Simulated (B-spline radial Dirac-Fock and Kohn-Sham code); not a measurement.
## Np³⁺: eigenvalues, ΔSCF and the reference

System: Np³⁺, [Rn] 5f4.

The density-functional columns are spherical, spin-unpolarised Dirac-Kohn-Sham results without Breit or QED terms: −ε is minus the orbital energy of the initial state and ΔSCF the difference of two total energies. The reference in the last column comes from relaxed Dirac-Fock hole states (ΔSCF) with Breit and QED corrections and a finite nucleus. All numbers are from a B-spline atomic structure program, in eV; a selection of levels is shown. For the 1s level of heavy atoms much of the gap between ΔSCF and the reference is the Breit and QED part, -764.5 eV here; for other levels the error of the functional can be larger.

```csv
level,LDA −ε,LDA ΔSCF,PBE −ε,PBE ΔSCF,Dirac-Fock
K,118671.7,119456.1,118758.3,119545.9,118694.7
L1,22277.9,22429.4,22292.1,22443.2,22463.6
L2,21520.9,21720.0,21528.1,21727.0,21631.3
L3,17486.5,17639.8,17489.5,17642.6,17640.3
M1,5661.5,5707.9,5665.3,5711.5,5778.9
M2,5310.7,5361.1,5312.4,5362.6,5402.9
M3,4378.7,4421.7,4379.2,4422.1,4472.8
M4,3813.7,3865.8,3813.5,3865.5,3882.9
M5,3625.5,3675.1,3625.3,3674.8,3697.7
N1,1468.9,1489.9,1470.7,1491.7,1538.9
N2,1309.2,1330.3,1310.1,1331.2,1368.5
N3,1064.6,1083.8,1065.5,1084.6,1122.5
N4,807.8,827.1,807.9,827.2,850.7
N5,762.9,781.7,763.0,781.8,805.6
N6,424.9,444.4,424.4,444.0,446.2
N7,413.1,432.4,412.6,431.9,434.8
O1,347.0,358.1,346.7,357.8,373.8
O2,284.1,294.9,283.7,294.5,305.1
O3,225.1,235.0,225.1,235.0,246.9
O4,132.5,141.7,132.3,141.5,143.2
O5,123.7,132.8,123.5,132.6,134.4
"O6,7",27.12,34.18,26.86,33.92,31.13
P1,72.82,79.61,72.50,79.26,81.45
P2,54.33,60.68,54.01,60.34,59.14
P3,44.36,50.17,44.14,49.92,48.79
```

Question: Order the estimates of the K (1s) level by their distance from the Dirac-Fock value, nearest first.
A. PBE ΔSCF
B. LDA ΔSCF
C. PBE −ε
D. LDA −ε

Answer: D (23.0 eV), C (63.6 eV), B (761.4 eV), A (851.2 eV).

An eigenvalue near the reference for a deep level is a cancellation of errors: it lacks relaxation, carries self-interaction and omits Breit and QED terms.

Values without a named source are computed, but for edge energies of neutral atoms, which are taken from tables.
